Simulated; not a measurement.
Task: The table gives one normalised radial function P(r) = r R(r) of Lr+ in [Rn] 5f14 7s2 (r in bohr). Method: non-relativistic Kohn-Sham, exchange-only LDA, spin-polarised, spherical densities, point nucleus; relativity is left out, which matters for an element this heavy; computed with a radial shooting solver on a logarithmic mesh with Libxc functionals.

r              P
0.002078   0.0042
0.002439   0.0057
0.002862   0.0077
0.003358   0.0103
0.003941   0.0138
0.004625   0.0183
0.005428   0.0242
0.006369   0.0316
0.007474   0.0411
0.008771   0.0527
0.01029    0.0668
0.01208    0.0834
0.01418    0.1021
0.01663    0.1222
0.01952    0.1421
0.02309    0.1600
0.0271     0.1705
0.0318     0.1700
0.03732    0.1536
0.04379    0.1168
0.05139    0.0580
0.06031   -0.0202
0.07077   -0.1077
0.08305   -0.1868
0.09746   -0.2336
0.1144    -0.2242
0.1342    -0.1450
0.1575    -0.0041
0.1848     0.1620
0.2169     0.2932
0.2545     0.3264
0.3011     0.2169
0.3534    -0.0054
0.4147    -0.2636
0.4866    -0.4474
0.5711    -0.4642
0.6701    -0.2855
0.7864     0.0389
0.9229     0.4084
1.083      0.7180
1.271      0.8968
1.491      0.9240
1.75       0.8238
2.054      0.6471
2.41       0.4501
2.828      0.2766
3.319      0.1490
3.926      0.0664
4.608      0.0259
5.407      0.0083
6.345      0.0021
7.446      0.0004
8.738      0.0001
10.25      0.0000
12.03      0.0000

Which n and l does it have? It may be an empty orbital.

Result: n = 6, l = 1: the number of nodes gives n - l - 1 = 4, the rise at small r (about r^(l+1)) gives l, and the extent must fit the shell. The curve is that of 6p. 6p: eigenvalue -34.336 eV, 4 radial nodes at r = 0.0580, 0.158, 0.352, 0.773 bohr, <r> = 1.62 bohr, 90 % of the charge inside 2.34 bohr.

Run time: the calculation behind this took 0.24 s of wall time on one thread (processor not recorded).
